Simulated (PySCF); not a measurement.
# C$_{6}$H$_{5}$FSi$_{2}$: full NMR table

* Formula: C6H5FSi2
* SMILES: C#CC1=C[Si@@](F)(C#C)[SiH2]1
* InChI: InChI=1S/C6H5FSi2/c1-3-6-5-9(7,4-2)8-6/h1-2,5H,8H2/t9-/m1/s1
* Point group of the computed structure: C1
* Degrees of unsaturation: 6
* Carbon signals: 6
* Proton signals: 5

Bonds (- single, = double, # triple, : aromatic): C1#C2 1.204 Å, C2-C3 1.396 Å, C3=C4 1.353 Å, C4-Si5 1.896 Å, Si5-F6 1.628 Å, Si5-C7 1.849 Å, C7#C8 1.202 Å, Si5-Si9 2.328 Å, Si9-C3 1.924 Å. C1 carries H10; C4 carries H11; C8 carries H12; Si9 carries H13, H14. Stereochemistry as in C#CC1=C[Si@@](F)(C#C)[SiH2]1. H14 is pro-R; H13 is pro-S.

Non-relativistic Hamiltonian, gas phase, a single conformation. GIAO PBE0/pcSseg-1 shieldings; GFN2-xTB geometry; PySCF 2.14.

δ = σ(ref) − σ, references computed at the same level: TMS for 1H and 13C and 29Si; 19F against CFCl3.

| carbon | δC, type | δH (multiplicity) | HMBC from (2–3 bonds) | span of the C tensor (ppm) |
| --- | --- | --- | --- | --- |
| C1 | 105.8, CH | 4.01 (s) | – | 113 |
| C2 | 85.9, C | – | H11, H14, H13, H10 | 313 |
| C3 | 162.5, C | – | H11, H14, H13, H10 | 246 |
| C4 | 183.8, CH | 7.81 (m) | H14, H13 | 230 |
| C7 | 87.2, C | – | H11, H14, H13, H12 | 292 |
| C8 | 106.0, CH | 2.29 (s) | – | 241 |

Other nuclei:
```csv
atoms,nucleus,environment,δ (ppm),σ (ppm)
H14,1H,"hydrogen on a silicon bonded to C, Si, in a 4-membered ring",5.09,26.63
H13,1H,"hydrogen on a silicon bonded to C, Si, in a 4-membered ring",5.03,26.69
F6,19F,fluorine bonded to Si,-175.5,346.4
Si5,29Si,"silicon bonded to 2 C, F, Si, in a 4-membered ring",-5.5,354.7
Si9,29Si,"silicon bonded to C, Si, 2 H, in a 4-membered ring",-25.2,374.3
```

1. Carbon types of the structure: 3 × C, 3 × CH, leaving 2 H on heteroatoms.
2. δC 183.8: alkene CH.
3. δC 162.5: fully substituted alkene carbon; an sp2 carbon of a C=C bond.
4. δC 106.0, 105.8: terminal alkyne carbon.
5. δC 87.2, 85.9: alkyne carbon; the triple bond shields along its axis, which puts it between sp3 and sp2 carbons.
6. δH 7.81: hydrogen on an alkene CH; olefinic region.

Splittings by 19F in the carbon and heteronuclear signals aren't shown, as no couplings were computed. Shifts are as computed. Against solution values, carbons near 30 ppm lie about +3 ppm off and those near 130 ppm about +5 ppm. Of 1309 compounds with measured shifts, 239 miss one by over three times the rms of a fit or turn the order of signals round; such compounds aren't used in these exercises. Unscaled 19F shifts against computed CFCl3 carry errors that often reach 10 to 50 ppm. Multiplicities follow the n + 1 count of equivalent neighbours, as no J values were calculated; m marks all less simple cases, F and P coupling included.

Cost: the PBE0/pcSseg-1 NMR shielding run behind this (14 atoms in its input) needed 56 s (wall time) on one thread of Arm Neoverse N1, with a peak memory of 0.84 GiB. The host was shared with other jobs.
